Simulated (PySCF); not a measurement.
# A survey of ²⁹Si NMR shifts

[PySCF: PBE0/pcSseg-1 with gauge-including orbitals; GFN2-xTB structure; single conformer; equivalent nuclei averaged; relativity neglected; no solvent]

Shieldings were converted by a linear fit to measured shifts: ²⁹Si (scatter 8.9 ppm rms, 25.8 ppm with the 6 outliers that the fit left out vs TMS, solution or neat liquid). A few per cent of atoms miss by over 2 rms, more outside the fitted compound classes.

Question: Give the ²⁹Si shifts of `C1C[SiH2][SiH2]C1`, `CS(=O)(=O)CC(=O)O[SiH3]`, `Cc1cpcpc1[SiH3]`, `C[SiH2]/C=C\[SiH3]`, `C=CO[SiH2]CCl`, `C=CO[Si@H](C)Cl`.

Answer: 
| compound | environment | δ (ppm) |
| --- | --- | --- |
| C1C[SiH2][SiH2]C1 | silicon bonded to C, Si, 2 H, in a 5-membered ring (×2) | -67.6 |
| CS(=O)(=O)CC(=O)O[SiH3] | silicon bonded to O, 3 H | -35.8 |
| Cc1cpcpc1[SiH3] | silicon bonded to C, 3 H | -64.6 |
| [CH3:1][SiH2:2]/[CH:3]=[CH:4]\[SiH3:5] | Si2: silicon bonded to 2 C, 2 H | -52.8 |
| [CH3:1][SiH2:2]/[CH:3]=[CH:4]\[SiH3:5] | Si5: silicon bonded to C, 3 H | -78.7 |
| C=CO[SiH2]CCl | silicon bonded to C, O, 2 H | -30.4 |
| C=CO[Si@H](C)Cl | silicon bonded to C, Cl, O, H | -8.6 |

Question: Match the shifts -1.9, -32.1, -41.7, -59.6, -74.7 ppm to `Cc1ccpc([SiH3])p1`, `O=C(/C=C/F)C[SiH3]`, `Cl[SiH2]OC1CC1`, `CCCS[SiH]1CCC1`, `C/C=C(\Cl)O[SiH3]`.

Answer: -1.9: CCCS[SiH]1CCC1 (silicon bonded to 2 C, S, H, in a 4-membered ring); -32.1: Cl[SiH2]OC1CC1 (silicon bonded to Cl, O, 2 H); -41.7: C/C=C(\Cl)O[SiH3] (silicon bonded to O, 3 H); -59.6: Cc1ccpc([SiH3])p1 (silicon bonded to C, 3 H); -74.7: O=C(/C=C/F)C[SiH3] (silicon bonded to C, 3 H).

Timing: 11 timed runs behind this (PBE0/pcSseg-1 NMR shielding; inputs of 13 to 22 atoms) took 14 s to 1.7 min of wall time each (median 31 s), on one thread of various Arm Neoverse and Intel Xeon processors (where recorded). Some hosts were shared, so the times are rough.
